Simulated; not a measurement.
**Nudged elastic band run: Cl$_{2}$F$_{3}$HW**

input.yaml

```yaml
crystal:
  periodic: [false, false, false]
  atoms:
    - { symbol: W, position_ang: [0.013096, 0.0, -0.011619] }
    - { symbol: H, position_ang: [0.205612, 0.0, 1.694046] }
    - { symbol: F, position_ang: [1.869426, 0.0, 0.252348] }
    - { symbol: F, position_ang: [-0.027342, 1.843845, 0.12978] }
    - { symbol: Cl, position_ang: [-2.224458, 0.0, 0.390898] }
    - { symbol: F, position_ang: [-0.027342, -1.843845, 0.12978] }
    - { symbol: Cl, position_ang: [0.460509, 0.0, -2.315634] }
basis:
  gaussian: { orbitals: def2-SVP }
hamiltonian:
  xc: b3lyp
neb:
  order_check: false
  images: 7
  f_tol: 0.05
  max_iterations: 35
  final_atoms:
    - { symbol: W, position_ang: [-0.51557702, -3.84e-06, -0.12695018] }
    - { symbol: H, position_ang: [1.83110339, 1.332e-05, 1.50162106] }
    - { symbol: F, position_ang: [1.80217736, 3.27e-06, 0.56745125] }
    - { symbol: F, position_ang: [-0.38090403, 1.8015488, 0.28056353] }
    - { symbol: Cl, position_ang: [-2.79421244, -1.6e-07, -0.15218676] }
    - { symbol: F, position_ang: [-0.3809086, -1.8015592, 0.28054883] }
    - { symbol: Cl, position_ang: [0.70782234, -2.19e-06, -2.08144874] }
  initial_path:
    images:
      - { positions_ang: [[0.013096, 0.0, -0.011619], [0.205612, 0.0, 1.694046], [1.869426, 0.0, 0.252348], [-0.027342, 1.843845, 0.12978], [-2.224458, 0.0, 0.390898], [-0.027342, -1.843845, 0.12978], [0.460509, 0.0, -2.315634]] }
      - { positions_ang: [[0.00979155, 0.0, -0.00868372], [0.36359924, 0.0, 1.70247812], [1.85959848, 0.0, 0.42016674], [-0.02053695, 1.84538375, 0.09736553], [-2.26587094, 0.0, 0.29509876], [-0.02053695, -1.84538375, 0.09736553], [0.34345658, 0.0, -2.33419196]] }
      - { positions_ang: [[0.0064871, 0.0, -0.00574843], [0.52158647, 0.0, 1.71091023], [1.84977095, 0.0, 0.58798547], [-0.0137319, 1.8469225, 0.06495107], [-2.30728389, 0.0, 0.19929951], [-0.0137319, -1.8469225, 0.06495107], [0.22640416, 0.0, -2.35274992]] }
      - { positions_ang: [[0.00318265, 0.0, -0.00281315], [0.67957371, 0.0, 1.71934235], [1.83994343, 0.0, 0.75580421], [-0.00692685, 1.84846125, 0.0325366], [-2.34869683, 0.0, 0.10350027], [-0.00692685, -1.84846125, 0.0325366], [0.10935174, 0.0, -2.37130788]] }
      - { positions_ang: [[-0.0001218, 0.0, 0.00012214], [0.83756095, 0.0, 1.72777446], [1.8301159, 0.0, 0.92362295], [-0.0001218, 1.85, 0.00012214], [-2.39010978, 0.0, 0.00770103], [-0.0001218, -1.85, 0.00012214], [-0.00770068, 0.0, -2.38986585]] }
      - { positions_ang: [[-0.1289856, -9.6e-07, -0.03164594], [1.08594656, 3.33e-06, 1.67123611], [1.82313127, 8.2e-07, 0.83458002], [-0.09531735, 1.8378872, 0.07023249], [-2.49113544, -4.0e-08, -0.03227092], [-0.0953185, -1.8378898, 0.07022881], [0.17118007, -5.5e-07, -2.31276157]] }
      - { positions_ang: [[-0.25784941, -1.92e-06, -0.06341402], [1.33433217, 6.66e-06, 1.61469776], [1.81614663, 1.63e-06, 0.7455371], [-0.19051291, 1.8257744, 0.14034283], [-2.59216111, -8.0e-08, -0.07224287], [-0.1905152, -1.8257796, 0.14033549], [0.35006083, -1.1e-06, -2.23565729]] }
      - { positions_ang: [[-0.38671321, -2.88e-06, -0.0951821], [1.58271778, 9.99e-06, 1.55815941], [1.809162, 2.45e-06, 0.65649418], [-0.28570847, 1.8136616, 0.21045318], [-2.69318677, -1.2e-07, -0.11221481], [-0.2857119, -1.8136694, 0.21044216], [0.52894158, -1.64e-06, -2.15855302]] }
      - { positions_ang: [[-0.51557702, -3.84e-06, -0.12695018], [1.83110339, 1.332e-05, 1.50162106], [1.80217736, 3.27e-06, 0.56745125], [-0.38090403, 1.8015488, 0.28056353], [-2.79421244, -1.6e-07, -0.15218676], [-0.3809086, -1.8015592, 0.28054883], [0.70782234, -2.19e-06, -2.08144874]] }
```

Run as:

```bash
$ dft run input.yaml --threads 2 --pin off --max-ram 3072MiB --backend cpu --events-out ev --progress --plain --runs-dir out
```

Output, in part (warnings, iteration lines, the closing report on the highest movable image, with atoms numbered from 0):

```
NEB end point (image 0): max|allowed force component| = 1.767e-2 eV/Å (the criterion of neb.relax_end_points is 1.000e-2)
NEB end point (image 8): max|allowed force component| = 6.709e-3 eV/Å (the criterion of neb.relax_end_points is 1.000e-2)
NEB iter   1: max|band force component| = 4.126e0 eV/Å  barrier→ = 3.1926 eV  barrier← = 2.4978 eV  Δτ_max = 0.2000 Å  (562 SCF iters)
NEB iter   2: max|band force component| = 1.787e0 eV/Å  barrier→ = 2.3410 eV  barrier← = 1.6463 eV  Δτ_max = 0.2000 Å  (325 SCF iters)
NEB iter   3: max|band force component| = 1.534e0 eV/Å  barrier→ = 1.6542 eV  barrier← = 0.9594 eV  Δτ_max = 0.2000 Å  (286 SCF iters)
NEB iter   4: max|band force component| = 1.124e0 eV/Å  barrier→ = 1.2052 eV  barrier← = 0.5105 eV  Δτ_max = 0.1980 Å  (288 SCF iters)
NEB iter   5: max|band force component| = 5.998e-1 eV/Å  barrier→ = 1.0841 eV  barrier← = 0.3893 eV  Δτ_max = 0.0779 Å  (282 SCF iters)
NEB iter   6: max|band force component| = 9.054e-1 eV/Å  barrier→ = 1.0787 eV  barrier← = 0.3840 eV  CI = image 4  Δτ_max = 0.1270 Å  (277 SCF iters)
NEB iter   7: max|band force component| = 6.351e-1 eV/Å  barrier→ = 1.1601 eV  barrier← = 0.4653 eV  CI = image 4  Δτ_max = 0.0311 Å  (273 SCF iters)
NEB iter   8: max|band force component| = 1.269e-1 eV/Å  barrier→ = 1.1506 eV  barrier← = 0.4559 eV  CI = image 4  Δτ_max = 0.0136 Å  (266 SCF iters)
NEB iter   9: max|band force component| = 7.244e-2 eV/Å  barrier→ = 1.1504 eV  barrier← = 0.4556 eV  CI = image 4  Δτ_max = 0.0071 Å  (256 SCF iters)
NEB iter  10: max|band force component| = 1.274e-2 eV/Å  barrier→ = 1.1502 eV  barrier← = 0.4554 eV  CI = image 4  Δτ_max = 0.0000 Å  (533 SCF iters)
Total energy: -35028.85139572 eV, -1287.2865453844 hartree
Atom 0 at    -0.252302     0.000000    -0.030908 Å, force    -0.004746     0.000000     0.011915 eV/Å
Atom 1 at     0.979789    -0.000001     1.249544 Å, force    -0.002871     0.000000    -0.004427 eV/Å
Atom 2 at     1.861107    -0.000001     0.404169 Å, force     0.004007    -0.000000     0.003330 eV/Å
Atom 3 at    -0.231047     1.810806     0.336639 Å, force     0.000244    -0.003318     0.001545 eV/Å
Atom 4 at    -2.534300    -0.000000     0.080259 Å, force     0.001377    -0.000000    -0.001884 eV/Å
Atom 5 at    -0.231046    -1.810805     0.336640 Å, force     0.000244     0.003318     0.001545 eV/Å
Atom 6 at     0.677300     0.000001    -2.106743 Å, force     0.001746     0.000000    -0.012024 eV/Å
Dipole moment:    -0.175068    -0.000000     0.107246 e Å
```

The run converged. A vibrational analysis at the climbing image gives one clearly imaginary mode, 1026i cm⁻¹: a first-order saddle point. The orbitals stay closed-shell, which can raise the energy where a bond breaks towards radicals; this wasn't checked here.

Final band (atoms are numbered from 1 in the order of the input):

```tsv
image	path coordinate (Å)	energy (kJ/mol)	W1–H2 (Å)	H2–F3 (Å)
0	0.00	0.0	1.72	2.20
1	0.34	3.7	1.71	2.14
2	0.67	20.1	1.67	1.94
3	1.01	68.8	1.66	1.60
4	1.35	111.0	1.78	1.22
5	1.63	89.9	2.04	1.00
6	1.90	76.3	2.36	0.95
7	2.18	69.2	2.64	0.94
8	2.45	67.0	2.86	0.93
```

Run time: 3.9 min on 2 threads of Intel(R) Xeon(R) 6975P-C (Granite Rapids), on a shared host, peak memory 0.32 GiB.
